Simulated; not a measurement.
The numbers below are computed, except where a source is named.
All-electron atom: neutral americium in [Rn] 5f7 7s2. Code: a radial shooting solver on a logarithmic mesh with Libxc functionals. Model: scalar-relativistic Kohn-Sham, LDA (Slater exchange, Perdew-Wang correlation), spin-unpolarised, spherical densities, finite nucleus; Fermi nuclear charge, rms radius 5.9048 fm.

Local quantities along the radius. ELF = 1/(1 + alpha^2) is the electron localisation function; alpha = (tau - tau_W)/tau_unif compares the Pauli kinetic energy density with that of the uniform gas; 4 pi r^2 rho is in e/bohr. tau is taken from the large components.

r (bohr),ELF,alpha,4 pi r^2 rho
0.0008552,1.000,0.01918,21.35
0.001178,1.000,0.02245,31.92
0.001635,0.999,0.02764,46.98
0.002251,0.999,0.03595,66.19
0.0031,0.997,0.05048,89.09
0.00427,0.994,0.07830,112.8
0.00588,0.981,0.1376,131.5
0.008097,0.928,0.2787,138.6
0.01124,0.711,0.6375,131.6
0.01548,0.394,1.241,121.7
0.02132,0.371,1.302,130.8
0.02936,0.627,0.7717,165.5
0.04043,0.743,0.5874,188.5
0.05568,0.527,0.9482,165.8
0.07667,0.364,1.322,151.0
0.1064,0.659,0.7194,180.7
0.1466,0.589,0.8357,153.4
0.2019,0.324,1.446,113.8
0.278,0.686,0.6773,133.3
0.3828,0.565,0.8779,88.30
0.5272,0.334,1.413,46.54
0.7318,0.637,0.7541,39.27
1.008,0.435,1.139,22.72
1.388,0.476,1.049,12.97
1.911,0.481,1.038,6.348
2.632,0.196,2.026,2.186
3.625,0.230,1.830,0.8952
5.032,0.659,0.7195,0.3699
6.929,0.698,0.6577,0.08064
9.543,0.186,2.094,0.006468
13.14,0.002,24.05,0.0001474

On this mesh the ELF has minima near r = 0.018, 0.077, 0.20, 0.53, 1.2, 3.1 bohr, which separate the shells, and maxima near 0.040 (0.74), 0.12 (0.70), 0.33 (0.70), 0.73 (0.64), 1.6 (0.53), 5.9 (0.74).

The calculation behind this took 0.25 s (wall time) on one thread (processor not recorded).
